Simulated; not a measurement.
Reactions of CH₇BOSi, SMILES `C[SiH2]BO`.

Computed with an electronic-structure code on PBE0-D4/def2-TZVP structures; ΔE is electronic, products minus reactants. CCSD(T)/CBS adds triple-zeta CCSD(T) − MP2 to the extrapolated MP2 energy (def2 sets, frozen cores). This one scheme is used for every species. Functionals use def2-TZVPP. Open shells (•) are unrestricted, without spin–orbit coupling. One conformer a species, not always the lowest.

| reaction | HF/CBS(def2) (eV) | CCSD/CBS(def2) (eV) | ωB97M-V (eV) | B2PLYP (eV) |
| --- | --- | --- | --- | --- |
| `C[SiH2]BO` + `[NH2][AlH2]` → `C[SiH2]B[NH][AlH2]` + H₂O | 0.36 | 0.20 | 0.24 | 0.29 |
| `C[SiH2]BO` + H₂ → `B[SiH2]C` + H₂O | 1.09 | 1.20 | 1.32 | 1.31 |
| `C[SiH2]BO` + `C#CS` → `C#CSB[SiH2]C` + H₂O | 1.55 | 0.78 | 0.69 | 0.82 |
| `C[SiH2]BO` + `FCCl` → `OBC(F)Cl` + `C[SiH3]` | -0.38 | -0.36 | -0.42 | -0.39 |
| `C[SiH2]BO` → `CBO` + `[SiH2]` | 1.79 | 2.00 | 1.98 | 1.99 |
| `C[SiH2]BO` → `[BH]O`• + `C[SiH2]`• | 2.71 | 3.73 | 3.83 | 3.60 |
| `C[SiH2]BO` → `BC[SiH2]O` | -0.05 | 0.06 | 0.08 | 0.10 |
| `C[SiH2]BO` + `CCCF` → `OB[SiH3]` + `CCC(C)F` | 0.19 | 0.20 | 0.21 | 0.22 |
| `C[SiH2]BO` + `C=O` → `O=C[SiH2]BO` + CH₄ | 0.02 | -0.10 | -0.15 | -0.15 |
| `C[SiH2]BO` + `NC[SiH2]Cl` → `CNC[SiH2]Cl` + `OB[SiH3]` | 0.70 | 0.75 | 0.75 | 0.74 |

Q: Give the CCSD(T)/CBS values in the same order. (An estimate is asked.)

A: The calculation gave: 0.18, 1.25, 0.60, -0.37, 2.06, 3.80, 0.08, 0.20, -0.14, 0.75 eV.

Largest T1 diagnostic: 0.017, for `O=C[SiH2]BO`.

Wall-clock times of runs on species here (2 to 14 atoms): PBE0-D4/def2-TZVPP single point (24 runs), 0.05 to 6 s each; wB97M-V/def2-TZVPP single point (24 runs), 0.15 to 22 s each; PBE0-D4/def2-TZVP relaxation (23 runs), 0.15 to 74 s each; PBE0-D4/def2-TZVP vibrational analysis (21 runs), 0.15 s to 4.9 min each. They ran on 2 to 4 threads of various AMD EPYC, Arm Neoverse and Intel Xeon processors (where recorded). Some hosts were shared with other jobs. The program was a development build.
